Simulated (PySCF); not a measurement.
A calculated (B3LYP, PySCF 2.14, cc-pVDZ-X2C, scalar relativity by spin-free X2C-1e) atom or ion has these occupied shells.

```tsv
shell	electrons	orbital energy (eV)	rms radius, mean of both spins (bohr)
1s α	1	-115538.2	0.0153
1s β	1	-115538.2	0.0153
2s α	1	-21633.4	0.0619
2s β	1	-21633.4	0.0619
2p α	3	-18137.4	0.0583
2p β	3	-18137.4	0.0583
3s α	1	-5480.9	0.158
3s β	1	-5480.6	0.158
3p α	3	-4502.2	0.163
3p β	3	-4501.9	0.163
3d α	5	-3584.7	0.149
3d β	5	-3584.4	0.149
4s α	1	-1405.6	0.340
4s β	1	-1405.4	0.340
4p α	3	-1082.5	0.366
4p β	3	-1082.3	0.366
4d α	5	-736.94	0.384
4d β	5	-736.72	0.384
4f α	7	-379.19	0.384
4f β	7	-378.83	0.384
5s α	1	-315.53	0.708
5s β	1	-314.47	0.708
5p α	3	-214.50	0.794
5p β	3	-213.09	0.794
5d α	5	-102.36	0.943
5d β	5	-100.39	0.943
6s α	1	-50.370	1.57
6s β	1	-48.561	1.57
6p α	3	-25.341	1.93
6p β	3	-23.741	1.93
5f α	3	-5.516	1.64
7s α	1	-4.730	4.40
7s β	1	-4.338	4.40
6d α	1	-3.409	3.43
```

Problem. Name the element and its charge.

Solution. U (uranium, neutral), in [Rn] 5f3 6d1 7s2, one real determinant.
